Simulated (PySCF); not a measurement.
Isomers C7H4N2:

A. SMILES C#Cn1cccc1C#N
B. SMILES N#CC/C=C1C=C/1C#N
C. `N#CC#Cc1cc[nH]c1`
D. `C#CC#C[C@@H](C#N)N=C`
E. `InChI=1S/C7H4N2/c1-2-3-7(6-9)4-5-8/h4H,1H3/b7-4-`

Spectrum 1. ¹H NMR (300 MHz, computed): δ 7.08 (m, 1H), 7.05 (m, 1H), 6.47 (m, 1H), 2.64 (s, 1H). ¹³C{¹H} NMR (computed): δ 133.4 (CH), 130.0 (CH), 117.6 (CH), 116.9 (C), 114.1 (C), 76.9 (C), 68.4 (CH).

Spectrum 2. ¹H NMR (300 MHz, computed): δ 8.11 (d, 1H), 7.77 (d, 1H), 5.81 (s, 1H), 1.53 (s, 1H). ¹³C{¹H} NMR (computed): δ 162.6 (CH2), 116.1 (C), 79.7 (C), 77.7 (CH), 72.8 (C), 71.2 (C), 49.2 (CH).

Spectrum 3. ¹H NMR (300 MHz, computed): δ 6.01 (s, 1H), 2.38 (s, 3H). ¹³C{¹H} NMR (computed): δ 124.0 (CH), 121.9 (C), 120.0 (C), 118.6 (C), 115.4 (C), 81.9 (C), 6.2 (CH3).

Spectrum 4. ¹H NMR (300 MHz, computed): δ 8.25 (s, 1H), 5.03 (t, 1H), 3.06 (d, 2H). ¹³C{¹H} NMR (computed): δ 148.8 (CH), 126.9 (C), 122.1 (C), 119.9 (C), 113.0 (C), 84.2 (CH), 19.9 (CH2).

Spectrum 5. ¹H NMR (300 MHz, computed): δ 7.89 (br s, 1H), 7.24 (m, 1H), 6.87 (m, 1H), 6.70 (m, 1H). ¹³C{¹H} NMR (computed): δ 132.1 (CH), 122.2 (CH), 121.8 (CH), 112.3 (C), 106.3 (C), 82.0 (C), 74.2 (C).

Theory: GIAO PBE0/pcSseg-1 shieldings, GFN2-xTB structure, in PySCF 2.14.0 with density-fitted response routines (relativity neglected, one conformer, averaged over atoms made equivalent by symmetry, fast rotation or ring inversion, in vacuum).

δ = σ(ref) − σ, references computed at the same level: TMS for ¹H, ¹³C. Where no couplings were computed, multiplicities follow the n + 1 count of equivalent neighbours, and m marks all less simple cases (inequivalent or close neighbours, rings, F or P nearby). Shifts are as computed. Against solution values, carbons near 30 ppm lie about +3 ppm off and those near 130 ppm about +5 ppm. Of 1211 compounds with measured shifts, 218 miss one by over three times the rms of a fit or turn the order of signals round; such compounds aren't used in these exercises. OH and NH positions are gas-phase values without hydrogen bonding to other molecules.

**Question.** Which spectrum belongs to which compound?

**Answer.** 1–A, 2–D, 3–E, 4–B, 5–C.

- Spectrum 1 (A): 7 ¹³C signals; δC 130.0 is an aromatic CH; δC 116.9 is a nitrile carbon.
- Spectrum 2 (D): 7 ¹³C signals; δC 116.1 is a nitrile carbon; δC 79.7 is an alkyne carbon.
- Spectrum 3 (E): 7 ¹³C signals; δC 124.0 is an alkene CH; δC 121.9 is a fully substituted alkene carbon.
- Spectrum 4 (B): 7 ¹³C signals; δC 148.8 is an alkene CH; δC 126.9 is a fully substituted alkene carbon.
- Spectrum 5 (C): 7 ¹³C signals; δC 112.3 is a nitrile carbon; δC 82.0 is an alkyne carbon.

Timing: 5 timed runs behind this (PBE0/pcSseg-1 NMR shielding; inputs of 13 atoms) took 18 to 48 s of wall time each (median 27 s), on one thread of various Arm Neoverse processors. The hosts were shared with other jobs.
